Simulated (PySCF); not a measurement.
## Finite-field polarisability of Sc⁺ (scandium, charge +1)

[Ar] 3d1 4s1, high-spin 3D determinant. Calculation: PySCF 2.14, in aug-cc-pVTZ; no relativity, point nucleus. Frozen: [Ar]. Energy changes in a uniform field (μhartree):

```
axis  F (au)        HF       MP2      CCSD   CCSD(T)
   x  0.0016   -98.454   -96.698   -97.572   -97.572
   x  0.0032  -393.861  -386.865  -390.402  -390.402
   z  0.0016  -103.729   -99.521   -97.822   -97.822
   z  0.0032  -415.108  -398.375  -391.717  -391.717
```

By symmetry the remaining axis equals x.

Question: Derive α along x at CCSD(T) from the two fields.

Answer: With ΔE = −αF²/2 − γF⁴/24, α = −(16 ΔE(F) − ΔE(2F))/(6F²) = 76.22 bohr³.

Question: And the mean polarisability at each level?

Answer: The components xx, yy, zz at CCSD(T) are 76.22, 76.22, 76.40, the third axis being equal by symmetry to one of the two computed. Means: HF 78.29, MP2 76.27, CCSD 76.28, CCSD(T) 76.28 bohr³.
